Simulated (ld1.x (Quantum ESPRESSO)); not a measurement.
Pseudopotential generation for neptunium (Np): PAW, PBE, scalar-relativistic.

neptunium (Np), PAW, made with ld1.x (Quantum ESPRESSO) 7.5 (PBE, scalar-relativistic). Core [Xe] 4f14, reference 5d10 5f5 6s2 6p6 6d0 7s2 7p0. Waves: 6s (bound): rcut 1.85, rcutus 2.10 bohr; 7s (bound): rcut 1.85, rcutus 2.10 bohr; 6p (bound): rcut 3.00, rcutus 3.40 bohr; 7p (bound, empty): rcut 3.00, rcutus 3.40 bohr; 5d (bound): rcut 1.15, rcutus 1.25 bohr; 6d (bound, empty): rcut 1.15, rcutus 1.25 bohr; 5f (bound): rcut 0.95, rcutus 1.35 bohr; 5f channel at 1.5 Ry: rcut 0.95, rcutus 1.35 bohr. Local part: all-electron potential smoothed inside 1.20 bohr (lloc = -2). Core correction: Bessel-smoothed model core inside 1.15 bohr. Augmentation charge: PSQ, radius 0.85 bohr.

All-electron outer shells of the reference configuration (PBE, scalar-relativistic, ld1.x):

```tsv
shell	level (eV)	outermost node (bohr)	outermost maximum (bohr)
5s	-321.78	0.37	0.62
5p	-213.22	0.40	0.69
5d	-100.71	0.42	0.78
6s	-47.19	0.76	1.32
6p	-21.87	0.87	1.60
7s	-3.83	1.73	3.55
6d	-1.46	1.05	2.50
5f	-1.40	0.43	1.03
7p	-0.99	2.22	5.17
```

Calculated quality:

```
Ghost test                                : ghost state, extra bound levels that the all-electron valence spectrum of the same l lacks: s at -25.7 eV (p not tested); a true bound ghost makes a file unfit for plane-wave use (spherical-Bessel basis up to 400 Ry, 20 bohr box)
Configuration tests                       : test run stopped at test 4 of 7 (negative rho)
Lowest eigenvalue of the overlap operator : -0.66 (p channel); it is negative, so in a basis up to 400 Ry S is not positive definite and the file is unfit for use
Density cutoff estimated by the generator : 735 Ry
```

Note: ghost state, extra bound levels that the all-electron valence spectrum of the same l lacks: s at -25.7 eV (p not tested). A true bound ghost makes a file unfit for plane-wave use. Its overlap operator is not positive definite in a basis up to 400 Ry (lowest eigenvalue p -0.66), so the file is unfit for use: the generalised eigenproblem breaks down once the basis is large enough, and its test numbers describe a broken file.

Generation and tests took about 3.5 s on one core of a shared server CPU.
